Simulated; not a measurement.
Reactions of Cl₂GeH₂ (`[Cl][GeH2][Cl]`).

Gas-phase electronic energies from the program, PBE0-D4/def2-TZVP geometries. CCSD(T)/CBS adds triple-zeta CCSD(T) − MP2 to the extrapolated MP2 energy (def2 sets, frozen cores). This one scheme is used for every species, atoms too. DFT in def2-TZVPP. No spin–orbit coupling; open shells (•) take unrestricted orbitals. Spin–orbit coupling would lower the free atoms: a little for Cl. Bonds to Ge are less sure, by a few kJ/mol each and by 10 to 20 or more in all where they break to atoms, as the def2 sets lack core-valence functions. Scalar relativity is left out up to krypton. Each species was taken in one conformer, which may not be the lowest.

```json
{"reaction": "`[Cl][GeH2][Cl]` + `[CH3]`• → `[Cl][GeH][Cl]`• + CH₄", "MP2/CBS(def2) (eV)": "-1.09", "B2PLYP (eV)": "-1.14"}
{"reaction": "`[Cl][GeH2][Cl]` + CH₃OH → `C[O][GeH2][Cl]` + HCl", "MP2/CBS(def2) (eV)": "0.46", "B2PLYP (eV)": "0.46"}
{"reaction": "`[Cl][GeH2][Cl]` + `OC(F)(F)F` → `FC(F)(F)[O][GeH2][Cl]` + HCl", "MP2/CBS(def2) (eV)": "0.39", "B2PLYP (eV)": "0.39"}
{"reaction": "`[Cl][GeH2][Cl]` → HCl + `[Cl][GeH]`", "MP2/CBS(def2) (eV)": "2.06", "B2PLYP (eV)": "1.83"}
{"reaction": "`[Cl][GeH2][Cl]` → Cl• + `[Cl][GeH2]`•", "MP2/CBS(def2) (eV)": "4.59", "B2PLYP (eV)": "4.15"}
{"reaction": "`[Cl][GeH2][Cl]` → `[Cl][Ge][Cl]` + H₂", "MP2/CBS(def2) (eV)": "0.68", "B2PLYP (eV)": "0.56"}
{"reaction": "`[Cl][GeH2][Cl]` + CH₃SH → `C[S][GeH2][Cl]` + HCl", "MP2/CBS(def2) (eV)": "0.15", "B2PLYP (eV)": "0.24"}
{"reaction": "`[Cl][GeH2][Cl]` + CH₃NH₂ → `C[NH][GeH2][Cl]` + HCl", "MP2/CBS(def2) (eV)": "0.50", "B2PLYP (eV)": "0.56"}
```

Q: Give the CCSD(T)/CBS values in the same order. (Estimate.)

A: The calculation gave: -1.03, 0.44, 0.36, 1.89, 4.37, 0.63, 0.17, 0.50 eV.

Largest T1 diagnostic: 0.013, for `[Cl][GeH]`.

Wall-clock times of runs on species here (2 to 10 atoms): PBE0-D4/def2-TZVPP single point (17 runs), 0.05 to 4.3 s each on 2 to 4 threads, plus one NVIDIA H100 GPU for one of the runs; PBE0-D4/def2-TZVP vibrational analysis (16 runs), 0.15 s to 2.1 min each on 2 to 4 threads. They ran on various AMD EPYC, Arm Neoverse and Intel Xeon processors (where recorded). Some hosts and some GPUs were shared with other jobs. The program was a development build.
